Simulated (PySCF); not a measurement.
One of the candidates below gave these computed data.

All candidates are C3H12AlAs.

| technique | computed result |
| --- | --- |
| UV, first state | lowest singlet excitation: 6.21 eV (200 nm, f = 0.018) [TDDFT wB97X-D/def2-SVPD] |
| Polarisability | 103.3 au [wB97X-D/def2-SVPD] |
| 13C NMR | chemical shifts (computed TMS as zero) by class: 22.7 (1 C), 21.1 (1 C), 10.9 (1 C) ppm [GIAO PBE0/pcSseg-1] |
| NMR, other nuclei | isotropic shieldings of nuclei other than C and H, by class: 419 (1 Al), 1766 (1 As) ppm [GIAO PBE0/pcSseg-1] |
| UV, strongest line | among the 10 lowest singlet transitions: S10 at 7.52 eV (165 nm, f = 0.155) [TDDFT wB97X-D/def2-SVPD] |
| Dipole | 3.44 D [wB97X-D/def2-SVPD] |
| 1H NMR | chemical shifts (computed TMS as zero) by class: 4.24 (2 H), 3.57 (3 H), 1.62 (2 H), 0.88 (3 H), 0.26 (2 H) ppm [GIAO PBE0/pcSseg-1] |
| Rotational structure | rotational constants A, B, C: 3.226, 1.154, 0.926 GHz [PBE0-D3(BJ)/def2-SVP] |
| XPS | C1s 289.0, C1s 290.2, C1s 290.3, Al1s 1565.3 eV [ΔSCF SCAN, pcX-2 on the ionised atom, pcseg-1 elsewhere, spin-free X2C] |
| Valence photoelectron | vertical ionisation energy: 8.99 eV [ΔSCF wB97X-D/def2-SVPD] |

The electronic properties come from PySCF, for the isolated species, density fitting. Levels stand in brackets. One conformer (not necessarily the lowest) at the PBE0-D3(BJ)/def2-SVP geometry, without solvent, vibrations or thermal averaging. The calculation (core ionisation apart) is non-relativistic and has no spin–orbit coupling, an omission that weighs most on arsenic. Each NMR value is the plain mean over a class of atoms that symmetry, rotation or inversion makes alike.

Task: Which candidate is it?
A. `CC[CH2][AlH2-][AsH3+]`
B. `C[CH](C)[AlH2-][AsH3+]`
C. `C[CH2][Al@@H-]([CH3])[AsH3+]`
D. `CC(C)[AsH2+][AlH3-]`
E. `CCC[AsH2+][AlH3-]`

Result: A. It is `CC[CH2][AlH2-][AsH3+]`. Numbering: `[CH3:1][CH2:2][CH2:3][AlH2-:4][AsH3+:5]`. 3 carbons fall into 3 classes; from least to most shielded: chain CH2 carbon [C2] (22.7 ppm), methyl carbon [C1] (21.1 ppm), chain CH2 carbon [C3] (10.9 ppm). Hydrogen classes from least to most shielded: 2 H on an aluminium bonded to As, C and 2 H, Al4 (4.24 ppm), 3 H on an arsenic bonded to Al and 3 H, As5 (3.57 ppm), 2 H on a chain CH2 carbon, C2 (1.62 ppm), 3 H on a methyl carbon, C1 (0.88 ppm, a mean of values up to 0.9 ppm apart in this geometry), 2 H on a chain CH2 carbon, C3 (0.26 ppm, a mean of values up to 0.5 ppm apart in this geometry). The other shieldings belong to: 419 ppm, aluminium bonded to As, C and 2 H [Al4]; 1766 ppm, arsenic bonded to Al and 3 H [As5]. The core levels belong to: C1s 289.0 eV, chain CH2 carbon [C3]; C1s 290.2 eV, chain CH2 carbon [C2]; C1s 290.3 eV, methyl carbon [C1]; Al1s 1565.3 eV, aluminium bonded to As, C and 2 H [Al4]. No core level of As was computed. The first electron is taken from the HOMO, whose largest Löwdin shares are 0.38 on a chain CH2 carbon, 0.20 on the aluminium bonded to As, C and 2 H, 0.11 on a chain CH2 carbon and 0.06 on an Al–H hydrogen. The optimised geometry has point group C1 and is an asymmetric top. NMR values of atoms bound to As lack the spin–orbit term that these neighbours bring.

The others, at the same levels:
- `C[CH2][Al@@H-]([CH3])[AsH3+]` fails: its computed 13C shifts are 13.1 (1 C), 2.2 (1 C), -11.9 (1 C) ppm, core binding energies are C1s 289.0, C1s 289.0, C1s 290.2, Al1s 1565.1 eV and 1H shifts are 4.39 (1 H), 3.40 (3 H), 1.03 (3 H), 0.04 (1 H), -0.03 (1 H), -0.58 (3 H) ppm.
- `C[CH](C)[AlH2-][AsH3+]` fails: it has 2 carbon classes against 3; its computed 13C shifts are 23.1 (2 C), 9.5 (1 C) ppm, core binding energies are C1s 289.1, C1s 290.1 (×2), Al1s 1565.3 eV and 1H shifts are 4.27 (2 H), 3.49 (3 H), 1.08 (6 H), 0.24 (1 H) ppm.
- `CCC[AsH2+][AlH3-]` fails: its computed 13C shifts are 23.9 (1 C), 22.5 (1 C), 16.0 (1 C) ppm, core binding energies are C1s 290.7, C1s 291.1, C1s 291.2, Al1s 1565.3 eV and 1H shifts are 4.02 (3 H), 3.85 (2 H), 1.85 (2 H), 1.55 (2 H), 1.28 (3 H) ppm.
- `CC(C)[AsH2+][AlH3-]` fails: it has 2 carbon classes against 3; its computed 13C shifts are 27.5 (1 C), 24.7 (2 C) ppm, core binding energies are C1s 291.0 (×2), C1s 291.2, Al1s 1565.3 eV and 1H shifts are 3.90 (3 H), 3.84 (2 H), 1.92 (1 H), 1.36 (6 H) ppm.

Each candidate is one conformer, not necessarily the lowest. Dipoles, sizes and rotational constants follow the conformer. The torsions of the flexible species, by atom-mapped SMILES:
- `[CH3:1][CH2:2][CH2:3][AlH2-:4][AsH3+:5]`: C1–C2–C3–Al4 -61°, C2–C3–Al4–As5 83°
- `[CH3:1][CH2:2][Al@@H-:3]([CH3:4])[AsH3+:5]`: C1–C2–Al3–C4 -163°
- `[CH3:1][CH:2]([CH3:3])[AlH2-:4][AsH3+:5]`: C1–C2–Al4–As5 -64°
- `[CH3:1][CH2:2][CH2:3][AsH2+:4][AlH3-:5]`: C1–C2–C3–As4 -64°, C2–C3–As4–Al5 69°
- `[CH3:1][CH:2]([CH3:3])[AsH2+:4][AlH3-:5]`: C1–C2–As4–Al5 -57°

Cost: 12 timed runs behind this (inputs of 17 atoms) took 23 s to 2.9 min of wall time each (median 54 s), on one thread of Arm Neoverse N1 or Arm Neoverse V2 (where recorded). Among them: PBE0/pcSseg-1 NMR shielding (5 runs), 23 to 60 s each; TDDFT wB97X-D/def2-SVPD, 2.6 min; PBE0-D3(BJ)/def2-SVP geometry optimisation, 2.9 min. The times give a sense of scale, and aren't a controlled comparison. Some hosts were shared, so the times are rough.
